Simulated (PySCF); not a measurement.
B3LYP-D3(BJ)/def2-SVP geometry optimisation, gas phase with PySCF 2.14 and geomeTRIC: trans-NiCl2(PH3)2, charge 0, multiplicity 1. Start (GFN2-xTB, shaken):

```
11

Ni    0.0454    0.0049   -0.0047
Cl    2.1182   -0.0115    0.0067
P    -0.0006    2.1506    0.0730
H    -1.0283    2.8354    0.7035
H    -0.1548    2.7044   -1.1631
H     1.0737    2.8925    0.4834
Cl   -2.0761   -0.0043   -0.0509
P     0.0112   -2.1506   -0.0752
H    -1.0001   -2.8472   -0.7214
H    -0.1187   -2.7264    1.1658
H     1.0597   -2.9059   -0.5197
```

| step | E − E(start) / kcal mol⁻¹ | largest force / Eh bohr⁻¹ |
| --- | --- | --- |
| 0 | 0.00 | 0.03345 |
| 1 | -6.58 | 0.01127 |
| 2 | -6.82 | 0.00387 |
| 3 | -7.08 | 0.00314 |
| 4 | -7.17 | 0.00081 |
| 5 | -7.17 | 0.00050 |
| 6 | -7.18 | 0.00011 |

The optimisation met its thresholds. End point:

```
11

Ni    0.0222   -0.0050   -0.0091
Cl    2.2019   -0.0046    0.0188
P    -0.0098    2.1983    0.0444
H    -1.0531    2.8563    0.7395
H    -0.1640    2.8176   -1.2221
H     1.1210    2.9115    0.5113
Cl   -2.1645   -0.0050   -0.0409
P     0.0056   -2.2089   -0.0627
H    -1.0389   -2.8768   -0.7468
H    -0.1285   -2.8294    1.2056
H     1.1378   -2.9121   -0.5408
```

Metal–donor distances, start → end: Cl2 2.073 → 2.180 Å, P3 2.148 → 2.204 Å, Cl7 2.122 → 2.187 Å, P8 2.157 → 2.205 Å.

No frequencies were computed, so the end point may be a saddle point.

The job took 64 s on one thread of Arm Neoverse V2 (shared host), with 133 basis functions and a peak of 0.51 GiB, launched as `OMP_NUM_THREADS=1 python lf_run.py task.json out`.
